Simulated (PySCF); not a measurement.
**Excitation energy of Ac by level of theory**

Ac [Rn] 6d1 7s2 (2D) → Ac [Rn] 6d2 7s1 (4F), as a difference of total energies. Computed with PySCF 2.14 in ANO-RCC-VDZP, with the spin-free X2C one-electron Hamiltonian (Gaussian nucleus). The calculations carry no spin-orbit coupling.

```json
{"method": "UHF", "excitation energy (eV)": "0.597"}
{"method": "TPSS", "excitation energy (eV)": "0.761"}
{"method": "PW91", "excitation energy (eV)": "0.809"}
```

Question: Which method comes closest to the reference value, and which is furthest?

Answer: The reference is 1.180 eV (measured; NIST levels, between the centres of gravity of the two terms). Closest: PW91 (error -0.371 eV); furthest: UHF (error -0.583 eV).
